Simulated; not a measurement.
Consider the ligand exchange at a B–C bond: `CB[CH2][GaH2]` + NH₃ → `CBN` + `[CH3][GaH2]`.

Gas-phase electronic energies from the program, PBE0-D4/def2-TZVP geometries. CCSD(T)/CBS is the MP2 limit (def2-TZVPP, def2-QZVPP) plus CCSD(T) − MP2 in def2-TZVPP, frozen cores. This one scheme is used for every species. DFT in def2-TZVPP. B3LYP here is the variant with VWN-RPA as its local correlation; programs differ in this. For Ga outer-core shells are correlated without core-valence functions, which leaves a few kJ/mol of doubt a bond. Scalar relativity is left out up to krypton. Each species was taken in one conformer, which may not be the lowest.

`CB[CH2][GaH2]`:

Cartesian coordinates in Å:
```
C -0.878 -1.536 -0.118
B -0.411 -0.207 -0.801
C 0.944 0.444 -0.535
Ga 0.598 1.607 1.052
H -1.850 -1.415 0.373
H -1.055 -2.286 -0.900
H -0.172 -1.960 0.600
H -1.191 0.357 -1.527
H 1.313 1.127 -1.302
H 1.720 -0.238 -0.172
H 0.429 3.154 0.852
H 0.555 0.954 2.479
```

NH₃:

Cartesian coordinates in Å:
```
N -0.248 0.061 0.120
H 0.425 0.807 0.247
H 0.162 -0.778 0.511
H -0.339 -0.090 -0.877
```

`CBN`:

Cartesian coordinates in Å:
```
C -0.077 0.311 1.132
B -0.233 0.326 -0.428
N 0.289 -0.684 -1.231
H -1.061 0.328 1.613
H 0.432 1.219 1.473
H 0.474 -0.551 1.521
H -0.815 1.219 -0.984
H 0.199 -0.693 -2.232
H 0.792 -1.474 -0.864
```

`[CH3][GaH2]`:

```xyz
7

C     0.367    0.440    0.701
Ga   -0.439   -0.488   -0.834
H     1.069   -0.240    1.195
H     0.919    1.332    0.405
H    -0.388    0.712    1.441
H    -1.607   -1.520   -0.609
H     0.079   -0.236   -2.299
```

(1) Is it downhill or uphill in electronic energy at CCSD(T)/CBS, and by how much? (Best estimate.)

(2) What do these levels give: PBE-D4, PBE0-D4, B3LYP-D4, ωB97M-V, r2SCAN, PBE0, B3LYP, HF/def2-TZVPP, SCS-MP2/def2-TZVPP, HF/def2-QZVPP, SCS-MP2/def2-QZVPP, MP2/CBS(def2)? (An estimate is asked.)

Largest T1 diagnostic among the species: 0.012.

## Answers

(1) The program gave: Downhill: ΔE = -100.6 kJ/mol.

(2) The calculation gave: PBE-D4 -102.3, PBE0-D4 -102.7, B3LYP-D4 -106.9, ωB97M-V -106.7, r2SCAN -105.6, PBE0 -106.7, B3LYP -113.8, HF/def2-TZVPP -114.9, SCS-MP2/def2-TZVPP -104.2, HF/def2-QZVPP -114.9, SCS-MP2/def2-QZVPP -103.4, MP2/CBS(def2) -99.2 kJ/mol.

In def2-TZVPP, CCSD(T) changes the Hartree–Fock value by +12.2 kJ/mol (the triples alone add +1.7 kJ/mol) and MP2 changes it by +13.6 kJ/mol. The D4 term adds +6.9 kJ/mol with B3LYP and +4.0 kJ/mol with PBE0; it sums over pairs of atoms, weighted by their polarisabilities, and B3LYP, whose exchange is more repulsive, gets the larger term.

Wall-clock times of runs on species here (4 to 12 atoms): PBE0-D4/def2-TZVPP single point (4 runs), 0.46 to 3 s each on 2 to 4 threads; B3LYP-D4/def2-TZVPP single point (4 runs), 0.83 to 4.9 s each on 2 to 4 threads; wB97M-V/def2-TZVPP single point (4 runs), 1.9 to 13 s each on 2 to 4 threads; CCSD(T)/def2-QZVPP single point, 10 s on 2 threads; MP2/def2-QZVPP single point (3 runs), 9 to 26 s each on 2 to 4 threads; PBE0-D4/def2-TZVP vibrational analysis (3 runs), 7.5 to 65 s each on 2 threads. They ran on AMD EPYC 7R13 or Arm Neoverse V1 (where recorded). Some hosts were shared, so the times are rough. The program was a development build.
